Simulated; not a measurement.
Reactions of `C[NH][Ga]([SH])[Cl]`.

Gas-phase electronic energies from the program, PBE0-D4/def2-TZVP geometries. CCSD(T)/CBS adds triple-zeta CCSD(T) − MP2 to the extrapolated MP2 energy (def2 sets, frozen cores). This one scheme is used for every species. DFT in def2-TZVPP. Open shells (•) are unrestricted, without spin–orbit coupling. Elements past krypton have def2 core potentials. For Ga, Zr outer-core shells are correlated without core-valence functions, which leaves a few kJ/mol of doubt a bond. Scalar relativity is left out up to krypton. One conformer a species, not always the lowest.

```
                                                                                             reaction  CCSD/CBS(def2) (kcal/mol)  B2PLYP (kcal/mol)  ωB97X-V (kcal/mol)
`C[NH][Ga]([SH])[Cl]` + `[F][Zr]([Cl])([Cl])[Cl]` → `[F][Ga]([SH])[Cl]` + `C[NH][Zr]([Cl])([Cl])[Cl]`                       13.3               12.3                13.5
                                                  `C[NH][Ga]([SH])[Cl]` + H₂ → `C[NH][GaH][SH]` + HCl                       22.8               22.9                23.1
                                                `C[NH][Ga]([SH])[Cl]` + H₂ → `[SH][GaH][Cl]` + CH₃NH₂                        4.4                3.6                 3.6
                                          `C[NH][Ga]([SH])[Cl]` + HCl → `[SH][Ga]([Cl])[Cl]` + CH₃NH₂                      -16.5              -17.9               -17.8
                                                   `C[NH][Ga]([SH])[Cl]` → `[SH][Ga][Cl]`• + `C[NH]`•                       87.0               80.9                85.2
                                    `C[NH][Ga]([SH])[Cl]` → `[CH2]` (triplet) + `[NH2][Ga]([SH])[Cl]`                       91.3               92.0                96.8
                                         `C[NH][Ga]([SH])[Cl]` + NH₃ → `[NH2][Ga]([SH])[Cl]` + CH₃NH₂                        0.1               -0.2                -0.3
                                    `C[NH][Ga]([SH])[Cl]` + `OCC=S` → `[OH][Ga]([SH])[Cl]` + `CNCC=S`                       -7.5               -7.6                -7.3
                                                      `C[NH][Ga]([SH])[Cl]` → `[SH][GaH][Cl]` + `C=N`                       39.3               36.3                39.7
         `C[NH][Ga]([SH])[Cl]` + `O[SiH](F)O[SiH2]Cl` → `CO[SiH](F)O[SiH2]Cl` + `[NH2][Ga]([SH])[Cl]`                        4.1                3.8                 3.4
```

(1) Give the CCSD(T)/CBS values in the same order. (An estimate is asked.)

Largest T1 diagnostic: 0.016, for `[F][Zr]([Cl])([Cl])[Cl]`.

Results:

(1) The program gave: 13.2, 23.5, 5.7, -16.0, 89.3, 94.1, 0.6, -7.1, 39.5, 4.5 kcal/mol.

Wall-clock times of runs on species here (2 to 13 atoms): PBE0-D4/def2-TZVPP single point (21 runs), 0.05 to 14 s each on 2 to 4 threads, plus one NVIDIA H100 GPU for 2 of the runs; wB97X-V/def2-TZVPP single point (21 runs), 0.15 to 22 s each on 2 to 4 threads, plus one NVIDIA H100 GPU for 2 of the runs; CCSD(T)/def2-TZVPP single point (21 runs), 0.1 s to 6.1 min each on 2 to 4 threads, plus one NVIDIA H100 GPU for 5 of the runs; PBE0-D4/def2-TZVP relaxation (21 runs), 0.15 s to 2.6 min each on 2 to 4 threads, plus one NVIDIA H100 GPU for 2 of the runs; PBE0-D4/def2-TZVP vibrational analysis (18 runs), 0.15 s to 6.8 min each on 2 to 4 threads, plus one NVIDIA H100 GPU for one of the runs. They ran on various AMD EPYC, Arm Neoverse and Intel Xeon processors (where recorded). Some hosts and some GPUs were shared, and the program was a development build.
